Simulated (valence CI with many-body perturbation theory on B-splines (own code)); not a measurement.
## Md29+: magnetic and hyperfine properties of the levels

Computed by configuration interaction combined with many-body perturbation theory (CI+MBPT): four valence electrons over a frozen Dirac-Fock core [Xe] 4f14, a basis of 9 s, 9 p, 10 d, 8 f, 5 g, 3 h, 1 i functions for each j, with the one-electron correlation potential Σ1, the two-electron term Σ2, the three-electron term Σ3, Breit, model QED; selected CI, second order for the rest (own B-spline code, finite nucleus).

No measured spectrum was set against this ion. As an estimate, large intervals hold to a few tenths of a per cent, small ones and those within an open d or f shell to about a per cent. Only levels of the ground parity were solved; by the run's estimate the other parity begins above the list, which can be wrong where configurations are misplaced.

A/g_I is the dipole constant over the nuclear g factor μ/I (μ in nuclear magnetons, uniformly magnetised nucleus), B/Q the quadrupole constant per barn. Both hold the static response of the core; the bare values leave it out. Large factors of s and p1/2 electrons are usually good to 5 to 10 %; those of open d and f shells near neutrality can be off by tens of per cent, and small factors of p3/2, d and f electrons come from cancelling terms and can be off by a factor of two or in sign, in half-filled shells by more. B is blank for J = 1/2, where it vanishes, and for nearly pure S terms. Energies count from the lowest level. Levels with J = 0 are left out.

Levels are named by their leading jj configuration (3d3/2^4 stands for four electrons in 3d with j = 3/2), which in mixed levels can hold well under half, so a name can repeat and another be missing. Letters in brackets count levels of one name in rising energy.

| Level | E (eV) | g | A/g_I (MHz) | A/g_I bare | B/Q (MHz/b) | B/Q bare |
| --- | --- | --- | --- | --- | --- | --- |
| (5d3/2^3 5d5/2) J=1 | 17.748 | 1.498 | -5380 | -2190 | 3910 | 3450 |
| (5d3/2^3 5d5/2) J=4 | 21.217 | 1.065 | 11700 | 12600 | -561 | -1140 |
| (5d3/2^3 5d5/2) J=2 | 21.742 | 1.201 | 6620 | 8350 | 14800 | 13500 |
| (5d3/2^3 5d5/2) J=3 | 22.592 | 1.116 | 10000 | 11300 | 11400 | 10200 |
| (5d3/2^2 5d5/2^2) J=2 [a] | 37.973 | 1.304 | 584 | 2430 | 8060 | 7410 |
| (5d3/2^2 5d5/2^2) J=4 [a] | 38.904 | 1.147 | 8560 | 9960 | -6890 | -6680 |
| (5d3/2^2 5d5/2^2) J=3 [a] | 39.164 | 1.188 | 6280 | 7760 | 2140 | 1900 |
| (5d3/2^2 5d5/2^2) J=5 | 40.465 | 1.087 | 10400 | 11300 | 11300 | 10100 |
| (5d3/2^2 5d5/2^2) J=1 | 41.457 | 1.065 | 12600 | 13700 | 2250 | 1940 |
| (5d3/2^2 5d5/2^2) J=6 | 41.491 | 1.074 | 11200 | 12100 | 14400 | 12800 |
| (5d3/2^2 5d5/2^2) J=3 [b] | 42.356 | 1.064 | 12100 | 13200 | 2700 | 2440 |
| (5d3/2^2 5d5/2^2) J=4 [b] | 42.740 | 1.036 | 12300 | 13000 | -2680 | -2230 |
| (5d3/2^2 5d5/2^2) J=2 [b] | 42.978 | 1.077 | 11000 | 11900 | 6800 | 6180 |
| (5d3/2^2 5d5/2^2) J=2 [c] | 46.274 | 0.978 | 15400 | 16000 | -2730 | -2630 |
| (5d3/2^2 5d5/2^2) J=4 [c] | 47.472 | 1.184 | 7100 | 8700 | 22400 | 20300 |
| (5d3/2^2 5d5/2^2) J=2 [d] | 50.627 | 1.108 | 10500 | 11800 | -8430 | -7510 |
| (5d3/2 5d5/2^3) J=4 [a] | 59.180 | 1.176 | 6570 | 7950 | -14200 | -13100 |
| (5d3/2 5d5/2^3) J=3 [a] | 59.404 | 1.215 | 4290 | 5720 | 2520 | 2550 |
| (5d3/2 5d5/2^3) J=1 [a] | 60.693 | 1.022 | 10600 | 10800 | 4880 | 4230 |
| (5d3/2 5d5/2^3) J=5 | 61.271 | 1.142 | 8440 | 9730 | -9020 | -8340 |
| (5d3/2 5d5/2^3) J=6 | 61.602 | 1.088 | 10200 | 11200 | 18400 | 17000 |
| (5d3/2 5d5/2^3) J=2 [a] | 63.148 | 1.064 | 11800 | 12800 | 10300 | 9060 |
| (5d3/2 5d5/2^3) J=3 [b] | 63.743 | 1.090 | 10200 | 11200 | 3650 | 3730 |
| (5d3/2 5d5/2^3) J=1 [b] | 67.235 | 1.406 | -949 | 1960 | -9130 | -8150 |
| (5d3/2 5d5/2^3) J=3 [c] | 67.400 | 1.061 | 11400 | 12300 | 17800 | 16000 |
| (5d3/2 5d5/2^3) J=4 [b] | 67.784 | 1.054 | 11600 | 12400 | 17800 | 16400 |
| (5d3/2 5d5/2^3) J=2 [b] | 68.505 | 1.123 | 9290 | 10500 | -23900 | -21700 |
| (5d5/2^4) J=4 | 82.099 | 1.170 | 6600 | 7910 | -15100 | -13500 |
| (5d5/2^4) J=2 | 84.447 | 1.126 | 7370 | 8230 | 11000 | 9810 |

Time and hardware: the run behind this took 1.9 min on one thread of Intel Xeon 6975P-C (Granite Rapids). The host was shared with other jobs, which can slow a run.
